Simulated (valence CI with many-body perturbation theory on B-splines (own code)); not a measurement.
**At⁶²⁺: calculated level list**

Level of theory: relativistic CI+MBPT: five valence electrons over a frozen Dirac-Fock core [Ar], radial functions for each j: 7 s, 7 p, 8 d, 6 f, 4 g, 1 h, with the one-electron correlation potential Σ1 (screened to all orders), the two-electron term Σ2, the three-electron term Σ3, Breit, model QED; selected single and double excitations, second order for the rest, scaled by the run's own slope (own B-spline code, finite nucleus).

The last digits are not significant, and no measured levels were compared; by estimate large intervals hold to a few tenths of a per cent, small ones and those within an open d or f shell to about a per cent. Among the levels kept, up to 500 cm⁻¹ of a level comes from second order outside the variational space, and about a tenth of that is noise between levels of different J, which matters for small intervals. The list stops below the first excitations out of the core. Only levels of the ground parity were solved; by the run's estimate the other parity begins above the list, which can be wrong where configurations are misplaced.

Levels 1 to 24 of 24, with energies above the lowest level, (3d3/2^4 3d5/2) J=5/2. "Leading %" is the weight of the configuration and term that name the level; weights of strongly mixed levels are sums over their largest components and can fall short, so below about 35 % the name and the second component can differ from the true leading terms, or belong to a minority configuration. In the jj column 3d3/2^4 stands for four electrons in 3d with j = 3/2. Lifetimes count E1, E2, E3, M1 and M2 decay at the calculated energies, and are blank where another channel may lead or the interval is too uncertain; long ones can be off by a factor of two.

| No. | Configuration | Term | J | E (cm⁻¹) | Leading % | Lifetime | g | Leading jj |
| --- | --- | --- | --- | --- | --- | --- | --- | --- |
| 1 | 3d5 | 2D | 5/2 | 0 | 27 |  | 1.233 | 3d3/2^4 3d5/2 (99 %) |
| 2 | 3d5 | 6S | 5/2 | 986470 | 31 | 34.8 ns | 1.315 | 3d3/2^3 3d5/2^2 (98 %) |
| 3 | 3d5 | 4G | 7/2 | 1091700 | 30 | 80.4 ns | 1.157 | 3d3/2^3 3d5/2^2 (100 %) |
| 4 | 3d5 | 2H | 11/2 | 1098200 | 47 |  | 1.086 | 3d3/2^3 3d5/2^2 (100 %) |
| 5 | 3d5 | 4D | 3/2 | 1114900 | 37 | 36.9 ns | 1.115 | 3d3/2^3 3d5/2^2 (100 %) |
| 6 | 3d5 | 2G | 9/2 | 1158900 | 36 | 140 μs | 1.122 | 3d3/2^3 3d5/2^2 (99 %) |
| 7 | 3d5 | 2D | 5/2 | 1200900 | 39 | 3.40 μs | 1.118 | 3d3/2^3 3d5/2^2 (98 %) |
| 8 | 3d5 | 2F | 7/2 | 1240300 | 39 | 1.21 μs | 1.058 | 3d3/2^3 3d5/2^2 (99 %) |
| 9 | 3d5 | 2S | 1/2 | 1250100 | 36 | 18.5 μs | 1.728 | 3d3/2^3 3d5/2^2 (97 %) |
| 10 | 3d5 | 2D | 3/2 | 1426000 | 66 | 630 ns | 0.802 | 3d3/2^3 3d5/2^2 (97 %) |
| 11 | 3d5 | 6S | 5/2 | 2066800 | 39 | 18.4 ns | 1.326 | 3d3/2^2 3d5/2^3 (98 %) |
| 12 | 3d5 | 4G | 11/2 | 2149800 | 51 | 47.6 ns | 1.086 | 3d3/2^2 3d5/2^3 (100 %) |
| 13 | 3d5 | 4D | 7/2 | 2152400 | 52 | 31.9 ns | 1.203 | 3d3/2^2 3d5/2^3 (100 %) |
| 14 | 3d5 | 4G | 9/2 | 2171200 | 65 | 47.7 ns | 1.135 | 3d3/2^2 3d5/2^3 (99 %) |
| 15 | 3d5 | 2I | 13/2 | 2193500 | 100 | 252 ns | 1.061 | 3d3/2^2 3d5/2^3 (100 %) |
| 16 | 3d5 | 4D | 1/2 | 2229600 | 79 | 25.3 ns | 0.408 | 3d3/2^2 3d5/2^3 (99 %) |
| 17 | 3d5 | 4P | 3/2 | 2239500 | 54 | 19.8 ns | 1.151 | 3d3/2^2 3d5/2^3 (99 %) |
| 18 | 3d5 | 2F | 5/2 | 2245700 | 42 | 34.9 ns | 1.018 | 3d3/2^2 3d5/2^3 (99 %) |
| 19 | 3d5 | 2H | 9/2 | 2294000 | 53 | 31.8 ns | 1.091 | 3d3/2^2 3d5/2^3 (100 %) |
| 20 | 3d5 | 2G | 7/2 | 2316800 | 61 | 98.3 ns | 0.975 | 3d3/2^2 3d5/2^3 (100 %) |
| 21 | 3d5 | 2D | 3/2 | 2340200 | 82 | 75.9 ns | 0.856 | 3d3/2^2 3d5/2^3 (97 %) |
| 22 | 3d5 | 4F | 5/2 | 2344200 | 66 | 28.5 ns | 1.045 | 3d3/2^2 3d5/2^3 (100 %) |
| 23 | 3d5 | 2G | 7/2 | 2404200 | 49 | 59.8 ns | 1.021 | 3d3/2^2 3d5/2^3 (99 %) |
| 24 | 3d5 | 4P | 1/2 | 2407600 | 50 | 41.0 ns | 1.733 | 3d3/2^2 3d5/2^3 (95 %) |

The ionisation energy to 3d4 3P_0 of the next ion comes out as 6759.3 eV (NIST: 6759 ± 15 eV (theoretical)). All 24 levels together are meant to be complete up to 2429900 cm⁻¹.

The run behind this needed 62 s of wall time on one thread of AMD EPYC 7R43 (Zen 3). The host was shared, so the time is rough.
